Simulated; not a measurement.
The gradient vanishes at this geometry of PdH2 (point group C2v).

```xyz
3

Pd     0.0120    -0.0252    -0.8382
H      0.8337     0.0126     0.4312
H     -0.8458     0.0126     0.4071
```
Charge 0, spin multiplicity 1.

### Question
A frequency calculation with CAM-B3LYP/def2-TZVP with def2 ECPs, unrestricted as run follows. What does it show?

### Answer
Minimum. Harmonic wavenumbers (cm⁻¹): 380, 2112, 2238. No other multiplicity that converged ends lower. At this point <S²> = 0.00. Spin–orbit coupling is left out, which matters for heavy atoms.
